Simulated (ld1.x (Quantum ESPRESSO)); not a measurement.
## thallium: excitation energies, all-electron against ultrasoft

ld1.x (Quantum ESPRESSO) 7.5 input, shortened:

```
&input
   title='Tl', zed=81., rel=1, dft='PBE', iswitch=3,
   config='[Xe] 4f14 5d10 6s2 6p1'
 /
 &inputp
   pseudotype=3, tm=.true., lloc=-1, rcloc=1.35,
   nlcc=.true.
 /
6
5S  1  0   2.00   0.00  1.10  1.45  0.0
6S  2  0   2.00   0.00  1.10  1.45  0.0
5P  2  1   6.00   0.00  1.50  1.75  0.0
6P  3  1   1.00   0.00  1.50  1.75  0.0
5D  3  2  10.00   0.00  1.05  1.35  0.0
5D  3  2   0.00  -0.10  1.05  1.35  0.0
 &test
   configts(1)='5s2 5p6 5d10 6s2 6p1'
 /
```

Energies are relative to the spin-unpolarised reference configuration 5s2 5p6 5d10 6s2 6p1; without spin polarisation the order of configurations can differ from experiment.

Its overlap operator is not positive definite in a basis up to 400 Ry (lowest eigenvalue p -0.15), so the file is unfit for use: the generalised eigenproblem breaks down once the basis is large enough, and its test numbers describe a broken file.

| valence configuration | charge | ΔE all-electron (eV) | error AE − PS (meV) |
| --- | --- | --- | --- |
| 5s2 5p6 5d10 6s2 6p0 | +1 | 5.167 | +514 |
| 5s2 5p6 5d10 6s1 6p0 | +2 | 25.947 | +3263 |
| 5s2 5p6 5d10 6s0 6p0 | +3 | 56.087 | +7065 |
| 5s2 5p6 5d10 6s2 6p1.3 | -0.3 | -0.494 | -27 |
| 5s2 5p6 5d10 6s1 6p1 | +1 | 13.444 | +1880 |
| 5s2 5p5 5d10 6s2 6p1 | +1 | 82.976 | -2977 |
| 5s2 5p6 5d9 6s2 6p2 | 0 | 14.716 | -2746 |

These tests converged, but a pseudo level misses the all-electron one widely, so the file describes the atom poorly there or has found another state: 5s2 5p6 5d10 6s2 6p0: 6s by 2.3 eV; 5s2 5p6 5d10 6s1 6p0: 6s by 3.3 eV; 5s2 5p6 5d10 6s0 6p0: empty 6s by 4.4 eV; 5s2 5p6 5d10 6s2 6p1.3: 5d by 2.2 eV (a node warning on the way); 5s2 5p6 5d10 6s1 6p1: 6s by 2.3 eV; 5s2 5p5 5d10 6s2 6p1: 5d by 2.3 eV; 5s2 5p6 5d9 6s2 6p2: 5d by 3.0 eV.

A Bessel basis up to 400 Ry misses an occupied level by 2.01 Ry, so cutoffs and ghosts were not judged.  The potential misses its own reference levels by up to 2.8 eV, so it is not fit for use.

Time and hardware: the calculation behind this took 3.1 s on one thread (processor not recorded).
